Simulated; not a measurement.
Cost against result

Saddle point of C6H15B, singlet (C₃H₉B ([CH3][B]([CH3])[CH3]) + C₃H₆ (C=CC) → C₆H₁₅B ([CH3][B]([CH3])[CH2][CH]([CH3])[CH3]); bonds formed: B1–C5, C2–C6; bonds broken: B1–C2), PBE0-D4/def2-TZVP structure:

| atom | x (Å) | y (Å) | z (Å) |
| --- | --- | --- | --- |
| B1 | -0.1383 | -0.0483 | -0.7453 |
| C2 | 1.1121 | 0.8940 | 0.2712 |
| C3 | 0.7396 | -0.6611 | -1.9365 |
| C4 | -1.1682 | 1.1397 | -1.0476 |
| C5 | -0.8411 | -1.2428 | 0.1434 |
| C6 | 0.1853 | -0.7406 | 1.0086 |
| C7 | -0.1895 | -0.1345 | 2.3247 |
| H8 | 0.6475 | 1.6730 | 0.8705 |
| H9 | 2.0191 | 0.5400 | 0.7601 |
| H10 | 1.4348 | 1.3362 | -0.6729 |
| H11 | 0.0972 | -1.1998 | -2.6412 |
| H12 | 1.4971 | -1.3752 | -1.5918 |
| H13 | 1.2674 | 0.1132 | -2.5063 |
| H14 | -0.6797 | 1.9983 | -1.5234 |
| H15 | -1.6814 | 1.5140 | -0.1547 |
| H16 | -1.9456 | 0.7837 | -1.7321 |
| H17 | -0.6846 | -2.2267 | -0.2837 |
| H18 | -1.8645 | -1.0361 | 0.4406 |
| H19 | 1.1013 | -1.3208 | 1.0164 |
| H20 | -1.0273 | 0.5564 | 2.2114 |
| H21 | 0.6377 | 0.3854 | 2.8100 |
| H22 | -0.5190 | -0.9481 | 2.9786 |

Barriers are electronic and count from the start structure reached by relaxing down the imaginary mode.

Computed with an electronic-structure code (basis: as named in each row); correlated methods freeze the cores. B3LYP uses VWN-RPA correlation. Extrapolation: Hartree–Fock as exp(−7.88 √X), correlation as X^−2.97.

Times are rough, for one single point on 4 threads of a shared host (AMD EPYC 7R13), with one NVIDIA H100 (or a share of it) where marked.

The estimate by CCSD(T) at an estimated basis limit (MP2 extrapolated from triple and quadruple zeta, plus CCSD(T) − MP2 in triple zeta) is 1.146 eV.

```
      method       basis   time (s)  barrier (eV)  method less estimate
          HF      STO-3G    under 1         1.654                 0.509
      PBE-D4      STO-3G    under 1         0.499                -0.646
       SPW92    def2-SVP          1         0.290                -0.856
    B3LYP-D4       6-31G          1         1.460                 0.314
      PBE-D4    def2-SVP          2         0.794                -0.352
     PBE0-D4    def2-SVP          2         0.877                -0.268
       SPW92  def2-TZVPP   3 (H100)         0.414                -0.731
  r2SCAN0-D4  def2-TZVPP   5 (H100)         1.040                -0.106
   r2SCAN-D4  def2-TZVPP   6 (H100)         1.013                -0.133
    B3LYP-D4  def2-TZVPP   6 (H100)         1.352                 0.207
     BLYP-D4  def2-TZVPP   6 (H100)         1.315                 0.169
    BHLYP-D4  def2-TZVPP   6 (H100)         1.481                 0.335
     wB97M-V    def2-SVP          6         1.027                -0.119
     CCSD(T)    def2-SVP   6 (H100)         1.157                 0.012
CAM-B3LYP-D4  def2-TZVPP   6 (H100)         1.337                 0.191
     PBE0-D4  def2-TZVPP   7 (H100)         0.952                -0.194
      B2PLYP  def2-TZVPP   8 (H100)         1.299                 0.153
      PBE-D4  def2-TZVPP   8 (H100)         0.890                -0.256
      B97M-V  def2-TZVPP   9 (H100)         1.183                 0.037
     wB97M-V  def2-TZVPP   9 (H100)         1.119                -0.027
  RPA on PBE  def2-TZVPP   9 (H100)         1.098                -0.048
     wB97X-V  def2-TZVPP  10 (H100)         1.135                -0.011
    PBE-QIDH  def2-TZVPP  10 (H100)         0.935                -0.211
         MP2  def2-QZVPP  11 (H100)         0.920                -0.225
     CCSD(T)  def2-TZVPP  37 (H100)         1.127                -0.019
```

All methods are single points on the PBE0-D4 structures.

T1 diagnostic: at most 0.011.

Labels in which every atom is bracketed show which atoms are joined, not bond orders.
